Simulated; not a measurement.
Reactions of C3H9Cl2NOSi, SMILES `CO[Si](Cl)(Cl)N(C)C`.

Calculated with an electronic-structure code (gas phase, PBE0-D4/def2-TZVP geometries, no zero-point term in ΔE). CCSD(T)/CBS is the MP2 limit (def2-TZVPP, def2-QZVPP) plus CCSD(T) − MP2 in def2-TZVPP, frozen cores. This one scheme is used for every species, atoms too. No spin–orbit coupling; open shells (•) take unrestricted orbitals. Spin–orbit coupling would lower the free atoms: a little for C, Cl, O, Si. def2 core potentials past Kr. For Sn outer-core shells are correlated without core-valence functions, so the limit isn't a true one: a few kJ/mol of doubt a bond, and 10 to 20 or more in all where bonds break to atoms. Each species was taken in one conformer, which may not be the lowest.

Question: Order these by ΔE at CCSD(T)/CBS, lowest first. (Best estimate.)
A. `CO[Si](Cl)(Cl)N(C)C` → `CO[SiH](Cl)Cl` + `C=NC`
B. `CO[Si](Cl)(Cl)N(C)C` + H₂O → `CO[Si](O)(Cl)Cl` + `CNC`
C. `CO[Si](Cl)(Cl)N(C)C` + `CO[Si](F)(F)S` → `CO[Si](F)(F)S[Si](Cl)(Cl)OC` + `CNC`
D. `CO[Si](Cl)(Cl)N(C)C` + `[SH][Sn][Cl]` → `CO[Si](S)(Cl)Cl` + `C[N](C)[Sn][Cl]`
E. `CO[Si](Cl)(Cl)N(C)C` → 3 C• + 2 Cl• + 9 H• + N• + O• + Si•
F. `CO[Si](Cl)(Cl)N(C)C` + HCl → `CO[Si](Cl)(Cl)Cl` + `CNC`

Answer: B (-33.7 kJ/mol), F (-20.0 kJ/mol), C (+9.9 kJ/mol), D (+57.5 kJ/mol), A (+181.8 kJ/mol), E (+6514.5 kJ/mol).

Largest T1 diagnostic: 0.017, for `C[N](C)[Sn][Cl]`.

Wall-clock times of runs on species here (2 to 11 atoms): CCSD(T)/def2-QZVPP single point (2 runs), 0.95 to 1.4 s each on 2 threads; PBE0-D4/def2-TZVP vibrational analysis (9 runs), 0.8 s to 4.9 min each on 2 to 4 threads. They ran on various Arm Neoverse processors (where recorded). Some hosts were shared with other jobs. The program was a development build.
